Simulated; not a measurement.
Polarisabilities and homonuclear dispersion coefficients (atomic units). Level of theory: non-relativistic Kohn-Sham, LDA (Slater exchange, Perdew-Wang correlation), spin-unpolarised, spherical densities, point nucleus (a radial shooting solver on a logarithmic mesh with Libxc functionals). Response by self-consistent Sternheimer equations with the Hartree and adiabatic LDA kernel. For heavy and open-shell atoms this level of theory can miss by tens of per cent. "Uncoupled" leaves out the induced potential. Quadrupole and octupole values are given only where no p, d or f shell is open. The Sternheimer factor gamma scales a distant field gradient at the nucleus by 1 - gamma.

| species | configuration | alpha1 (bohr^3) | alpha1, uncoupled | alpha2 (bohr^5) | alpha3 (bohr^7) | C6 | C8 | Sternheimer gamma | recommended alpha1 |
|---|---|---|---|---|---|---|---|---|---|
| Li | [He] 2s1 | 146.2 | 185.2 | 2097 | 64030 | 1186 | 108100 | 0.828 | 164.113 +/- 0.0005 |
| Zr3+ | [Kr] 4d1 | 5.523 | 8.080 | - | - | 23.14 | - | - | - |
| F3+ | [He] 2s2 2p2 | 0.8885 | 1.361 | - | - | 0.8160 | - | - | - |
| Tc | [Kr] 4d5 5s2 | 77.86 | 157.9 | - | - | 894.7 | - | - | 79 +/- 10 |
| Mo2+ | [Kr] 4d4 | 10.33 | 14.76 | - | - | 55.10 | - | - | - |
| Cr | [Ar] 3d5 4s1 | 76.90 | 128.4 | - | - | 658.4 | - | - | 83 +/- 12 |
| Ge | [Ar] 3d10 4s2 4p2 | 47.82 | 67.70 | - | - | 418.1 | - | - | 40 +/- 1 |
| Cl+ | [Ne] 3s2 3p4 | 8.928 | 14.15 | - | - | 42.49 | - | - | - |
| Ga+ | [Ar] 3d10 4s2 | 17.69 | 31.55 | 80.03 | 667.9 | 89.40 | 2407 | -7.09 | - |

Recommended values: Schwerdtfeger and Nagle, table of static dipole polarisabilities (2023 update), measured or computed.

Beside tabulated values, note that relativity, absent from the non-relativistic runs, is large for the heavy elements, and spin-unpolarised runs miss the spin-polarisation part of the exchange energy of open shells.

Timing: 9 timed runs behind this needed 0.14 to 2.9 s of wall time each (median 0.4 s), on one thread (processor not recorded).
